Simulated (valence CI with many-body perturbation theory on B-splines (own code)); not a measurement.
Values are calculated unless marked as measured or tabulated.
# Og112+: what each term of the Hamiltonian does

Level of theory: relativistic CI+MBPT: four valence electrons over a frozen Dirac-Fock core [He], radial functions for each j: 11 s, 11 p, 9 d, 7 f, 5 g, 2 h, 1 i, with the one-electron correlation potential Σ1 (screened to all orders), the two-electron term Σ2, the three-electron term Σ3, Breit, model QED; selected single and double excitations, second order for the rest (own B-spline code, finite nucleus).

The last digits are not significant, and no measured levels were compared; by estimate large intervals hold to a few tenths of a per cent, small ones and those within an open d or f shell to about a per cent. Among the levels kept, up to 300 cm⁻¹ of a level comes from second order outside the variational space, and about a tenth of that is noise between levels of different J, which matters for small intervals. The start configuration was taken from a lighter ion of the sequence.

Each rung adds one term. CI alone is the Dirac-Coulomb CI over the frozen core; QED comes last and gives the full result, which names the levels. Energies are above (2s^2 2p1/2^2) J=0 on the same rung, in Ry. A blank means that the level has no clear partner on that rung.

Levels are named by their leading jj configuration (3d3/2^4 stands for four electrons in 3d with j = 3/2), which in mixed levels can hold well under half, so a name can repeat and another be missing. Letters in brackets count levels of one name in rising energy.

| Level | CI alone | + Σ1 | + Σ2 | + Σ3 | + Breit | Full |
| --- | --- | --- | --- | --- | --- | --- |
| (2s^2 2p1/2 2p3/2) J=1 | 1137.2 | 1137.3 | 1137.4 | 1137.3 | 1122.1 | 1121.1 |
| (2s^2 2p1/2 2p3/2) J=2 | 1140.1 | 1140.2 | 1140.2 | 1140.2 | 1122.4 | 1121.4 |
| (2s 2p1/2^2 2p3/2) J=2 | 1168.3 | 1168.3 | 1168.3 | 1168.2 | 1160.9 | 1153.0 |
| (2s 2p1/2^2 2p3/2) J=1 | 1180.2 | 1180.2 | 1180.1 | 1180.0 | 1174.5 | 1166.5 |
| (2s^2 2p3/2^2) J=2 | 2287.3 | 2287.5 | 2287.6 | 2287.5 | 2258.5 | 2256.3 |
| (2s^2 2p3/2^2) J=0 | 2294.1 | 2294.3 | 2294.4 | 2294.3 | 2268.3 | 2266.0 |
| (2s 2p1/2 2p3/2^2) J=2 [a] | 2304.5 | 2304.6 | 2304.6 | 2304.5 | 2283.6 | 2274.6 |
| (2s 2p1/2 2p3/2^2) J=3 | 2311.4 | 2311.5 | 2311.5 | 2311.4 | 2285.6 | 2276.5 |
| (2s 2p1/2 2p3/2^2) J=0 | 2317.2 | 2317.4 | 2317.3 | 2317.3 | 2299.5 | 2290.4 |
| (2s 2p1/2 2p3/2^2) J=2 [b] | 2324.1 | 2324.2 | 2324.2 | 2324.1 | 2301.6 | 2292.5 |
| (2s 2p1/2 2p3/2^2) J=1 [a] |  |  | 2322.7 | 2322.6 | 2301.9 | 2292.9 |
| (2s 2p1/2 2p3/2^2) J=1 [b] |  |  | 2322.9 | 2322.8 | 2302.1 | 2293.1 |
| (2p1/2^2 2p3/2^2) J=2 | 2355.1 | 2355.1 | 2355.0 | 2354.9 | 2343.1 | 2327.3 |
| (2p1/2^2 2p3/2^2) J=0 | 2361.9 | 2361.9 | 2361.8 | 2361.7 | 2352.9 | 2337.1 |
| (2s^2 2p1/2 3s) J=0 | 2666.7 | 2666.8 | 2666.8 | 2666.8 | 2649.6 | 2649.4 |
| (2s^2 2p1/2 3s) J=1 | 2667.5 | 2667.6 | 2667.7 | 2667.6 | 2649.6 | 2649.4 |
| (2s^2 2p1/2 3p1/2) J=1 | 2674.9 | 2675.0 | 2675.0 | 2675.0 | 2659.1 | 2656.9 |
| (2s^2 2p1/2 3p1/2) J=0 | 2683.7 | 2683.8 | 2683.8 | 2683.8 | 2669.9 | 2667.5 |
| (2s 2p1/2^2 3s) J=1 | 2694.2 | 2694.2 | 2694.2 | 2694.1 | 2686.5 | 2679.5 |

Task: How does the ionisation energy move along the ladder, and which term matters most?

Result: CI alone 61713, + Σ1 61714, + Σ2 61715, + Σ3 61714, + Breit 61440, + QED 61402 eV. The largest step is Breit, -274 eV.

Timing: the run behind this needed 2.8 min of wall time on one thread of Arm Neoverse V1. The host was shared, so the time is rough.
